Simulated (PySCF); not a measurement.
Species: C2H7PSi.
Geometry (GFN2-xTB, Å), atoms numbered from 1 in this order:
```
atom  x, y, z in Å
Si1    1.5174   -0.1101    0.2243
C2    -0.3315   -0.1276    0.6053
C3    -1.3382   -0.4153   -0.4728
P4    -1.4307    1.3025    0.1802
H5     2.2015    0.7262    1.2095
H6     1.9985   -1.4926    0.2835
H7     1.7131    0.4246   -1.1259
H8    -0.5929   -0.5472    1.5741
H9    -0.9820   -0.5424   -1.4863
H10   -2.1672   -1.0673   -0.2249
H11   -0.5825    1.8519   -0.7931
```

Method: TDDFT CAM-B3LYP/def2-SVPD, vertical, gas phase, core orbitals frozen in the response (PySCF).

Ground-to-excited transition dipoles (e·a0, same axes as the geometry; the sign carries no meaning), for the states with f of 0.002 or more among the lowest 7:

| state | E (eV) | μx | μy | μz |
| --- | --- | --- | --- | --- |
| S1 | 6.514 | 0.453 | -0.039 | 0.285 |
| S2 | 6.734 | -0.186 | 0.081 | -0.203 |
| S3 | 6.823 | -0.400 | 0.177 | 0.184 |
| S4 | 7.249 | -0.032 | 0.586 | -0.065 |
| S5 | 7.698 | 0.995 | -0.887 | -0.207 |
| S6 | 7.809 | 0.117 | -0.159 | 0.170 |
| S7 | 7.932 | 0.026 | 0.398 | 0.300 |

(1) What oscillator strength does each state have?

(2) Which bond between heavy atoms lies closest to the direction of the S5 transition dipole?

(3) What angle do the transition dipoles of S3 and S5 make?

(4) What peak molar absorption coefficient would the strongest computed level give as a lone Gaussian band 0.3 eV wide at half height?

Results:

(1) f = (2/3) ΔE |μ|² with ΔE in hartree (27.2114 eV).

```
state  |μ|² (au)  |μ| (D)      f
   S1      0.288     1.36  0.046
   S2      0.082     0.73  0.014
   S3      0.225     1.20  0.038
   S4      0.349     1.50  0.062
   S5      1.819     3.43  0.343
   S6      0.068     0.66  0.013
   S7      0.249     1.27  0.048
```

(2) C2–P4, at 25° from it; next Si1–C2 at 42°.

(3) |cos θ| = |μa·μb| / (|μa| |μb|) = 0.93, so θ ≈ 22° (taken between 0 and 90°, since the signs are arbitrary).

(4) ε(max) = 2.175×10⁸ f / FWHM, with the width in cm⁻¹. S5: 2.175×10⁸ × 0.3431 / 2420 ≈ 31000 L mol⁻¹ cm⁻¹.

On one thread of an Arm Neoverse V1, no GPU, shared host with 32 logical CPUs at a one-minute load of 10, this took 13 s of wall time and 0.61 GiB of memory at its peak.

Without π bonds the low states may be Rydberg-like; a valence basis with one diffuse set may place them up to an eV too high.
